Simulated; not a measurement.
Reaction (formal hydrolysis of a C–C bond): `FC(I)[CH2][GaH2]` + H₂O → `O[CH2][GaH2]` + `FCI`

Calculated with an electronic-structure code (gas phase, PBE0-D4/def2-TZVP geometries, no zero-point term in ΔE). CBS: MP2 limit from def2 TZ/QZ plus the TZ coupled-cluster correction, frozen cores. This one scheme is used for every species. Elements past krypton have def2 core potentials. For Ga, I outer-core shells are correlated without core-valence functions, which leaves a few kJ/mol of doubt a bond. Scalar relativity is left out up to krypton. One conformer a species, not always the lowest. Close contacts that the SMILES don't draw, and that count in the energies: Ga···I 3.02 Å in `FC(I)[CH2][GaH2]`.

`FC(I)[CH2][GaH2]`:

```xyz
10

F     0.491   -1.100   -1.679
C     1.001   -0.483   -0.593
I     0.735   -1.874    1.137
C     0.264    0.765   -0.252
Ga   -1.409    0.216    0.729
H     2.086   -0.436   -0.696
H     0.878    1.367    0.421
H     0.099    1.331   -1.174
H    -2.481   -0.633   -0.034
H    -1.665    0.847    2.142
```

H₂O:

Cartesian coordinates in Å:
```
O -0.243 0.114 -0.282
H 0.563 0.549 0.004
H -0.319 -0.662 0.278
```

`O[CH2][GaH2]`:

Cartesian coordinates in Å:
```
O 0.028 -0.399 1.406
C 0.681 -0.022 0.189
Ga -0.905 0.242 -0.990
H 0.688 -0.567 2.083
H 1.348 -0.815 -0.169
H 1.271 0.892 0.318
H -1.495 -0.974 -1.792
H -1.615 1.643 -1.046
```

`FCI`:

```xyz
5

F    -0.933   -0.945    0.445
C    -0.172    0.020   -0.122
I     1.733    0.166    0.846
H     0.027   -0.229   -1.163
H    -0.654    0.988   -0.007
```

```tsv
level	ΔE (kJ/mol)
CCSD(T)/def2-SVP	98.9
MP2/def2-TZVPP	120.6
CCSD(T)/def2-TZVPP	109.0
MP2/def2-QZVPP	124.8
```

Task: What does CCSD(T)/CBS give? (Estimate.)

Result: The calculation gave: +116.6 kJ/mol. The listed levels differ from it by -17.7, 4.0, -7.6, 8.2 kJ/mol.

Largest T1 diagnostic among the species: 0.012.

At CCSD(T), def2-SVP lies −17.6 kJ/mol from the extrapolated value and def2-TZVPP −7.6 kJ/mol. Leaving LDA and LC-ωPBE aside and taking each functional with its dispersion term where it has one, the values, not all of them listed here, spread over 20.1 kJ/mol, from CAM-B3LYP-D4 to r2SCAN-D4. LDA lies +22.9 kJ/mol from PBE without D4. In def2-TZVPP, CCSD(T) changes the Hartree–Fock value by +40.3 kJ/mol (the triples alone add +7.7 kJ/mol) and MP2 changes it by +52.0 kJ/mol.

CCSD(T)/CBS has its own doubt, a few kJ/mol and more with outer-core shells, so smaller differences from it don't rank the levels.

Wall-clock times of runs on species here (3 to 10 atoms): PBE0-D4/def2-TZVPP single point (4 runs), 0.2 to 7.5 s each on 2 threads; CCSD(T)/def2-SVP single point (4 runs), 0.15 to 3.8 s each on 2 threads, plus one NVIDIA H100 GPU for one of the runs; r2SCAN-D4/def2-TZVPP single point (4 runs), 0.45 to 8.5 s each on 2 threads; B3LYP-D4/def2-TZVPP single point (4 runs), 0.25 s to 2.3 min each on 2 threads; CCSD(T)/def2-TZVPP single point (4 runs), 0.3 to 33 s each on 2 threads, plus one NVIDIA H100 GPU for one of the runs; PBE0-D4/def2-TZVP vibrational analysis (4 runs), 0.8 to 64 s each on 2 threads, plus one NVIDIA H100 GPU for one of the runs. They ran on AMD EPYC 7R13 or Intel Xeon Platinum 8488C (where recorded). Some hosts and some GPUs were shared, so the times are rough. The program was a development build.
